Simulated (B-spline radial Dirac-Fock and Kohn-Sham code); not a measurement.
## Photoabsorption cross section of Ds⁵⁺ by shell

System: darmstadtium as Ds⁵⁺, configuration [Rn] 5f14 6d5 (predicted ground configuration).

Calculated with a radial atomic solver, using the independent-particle Dirac-Slater model, thresholds from Dirac-Fock.

Computed thresholds (eV): K 181752.9, L1 36887.2, L2 35812.5, L3 26157.1, M1 9964.5, M2 9459.6, M3 7119.5, M4 6351.4, M5 5945.6, N1 2900.8, N2 2657.9, N3 1991.7, N4 1616.9, N5 1507.0, N6 1013.6, N7 982.4, O1 796.1, O2 688.1, O3 503.4, O4 344.8, O5 317.9, O6 129.5, O7 124.3, P1 193.6, P2 153.7, P3 114.4, P4 68.27, P5 65.11.

```tsv
photon energy (eV)	total (b)	K (%)	L (%)	M (%)	N (%)	O (%)	P (%)
69.5	3.796e+06	–	–	–	–	–	100.0
80	2.302e+06	–	–	–	–	–	100.0
99.7	977500	–	–	–	–	–	100.0
100	965900	–	–	–	–	–	100.0
600	1.144e+06	–	–	–	–	92.2	7.8
2800	737400	–	–	–	81.2	17.4	1.4
4000	332000	–	–	–	80.4	18.0	1.6
5310	170900	–	–	–	79.4	18.7	1.9
5414.7	163200	–	–	–	79.3	18.8	1.9
10100	128600	–	–	72.4	21.5	5.4	0.7
12000	83720	–	–	72.3	21.5	5.5	0.8
15000	48110	–	–	72.3	21.3	5.6	0.8
18400	28820	–	–	72.4	21.1	5.6	0.9
59300	5442	–	73.4	19.3	5.5	1.5	0.3
80000	2526	–	74.1	18.6	5.4	1.5	0.3
135000	658.1	–	74.0	18.7	5.3	1.5	0.3
```
